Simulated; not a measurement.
Ne3+, 7 electrons, occupied as [He] 2s2 2p3 (the NIST ground configuration). All-electron calculation, Dirac Kohn-Sham, PBE, spin-unpolarised, spherical densities, finite nucleus; open shells are shared between the two j in proportion to 2j + 1; Fermi nuclear charge, rms radius 3.0055 fm. Program: a radial shooting solver on a logarithmic mesh with Libxc functionals.

Normalised radial functions P(r) = r R(r) (large component), r in bohr:

r,1s1/2,2p1/2,2p3/2
0.008303,0.4680,0.0025,0.0024
0.01014,0.5609,0.0036,0.0035
0.01239,0.6695,0.0053,0.0051
0.01513,0.7951,0.0078,0.0076
0.01848,0.9387,0.0114,0.0111
0.02257,1.1001,0.0166,0.0162
0.02757,1.2777,0.0240,0.0236
0.03367,1.4678,0.0347,0.0341
0.04113,1.6640,0.0498,0.0491
0.05023,1.8561,0.0709,0.0701
0.06135,2.0304,0.1002,0.0991
0.07494,2.1688,0.1399,0.1387
0.09153,2.2510,0.1930,0.1915
0.1118,2.2564,0.2621,0.2604
0.1365,2.1686,0.3495,0.3476
0.1668,1.9809,0.4561,0.4540
0.2037,1.7017,0.5803,0.5780
0.2488,1.3573,0.7165,0.7143
0.3039,0.9899,0.8546,0.8525
0.3741,0.6361,0.9842,0.9823
0.457,0.3643,1.0747,1.0734
0.5582,0.1782,1.1097,1.1089
0.6817,0.0720,1.0727,1.0727
0.8327,0.0231,0.9604,0.9610
1.017,0.0056,0.7864,0.7874
1.242,0.0010,0.5799,0.5812
1.517,0.0001,0.3783,0.3794
1.853,0.0000,0.2129,0.2138
2.263,0.0000,0.0998,0.1003
2.765,0.0000,0.0373,0.0375

1s1/2: eigenvalue -914.53 eV, 0 radial nodes, <r> = 0.158 bohr, 90 % of the charge inside 0.282 bohr. 2p1/2: eigenvalue -80.648 eV, 0 radial nodes, <r> = 0.754 bohr, 90 % of the charge inside 1.25 bohr. 2p3/2: eigenvalue -80.494 eV, 0 radial nodes, <r> = 0.755 bohr, 90 % of the charge inside 1.26 bohr.

Timing: the run behind this took 0.05 s of wall time on one thread (processor not recorded).
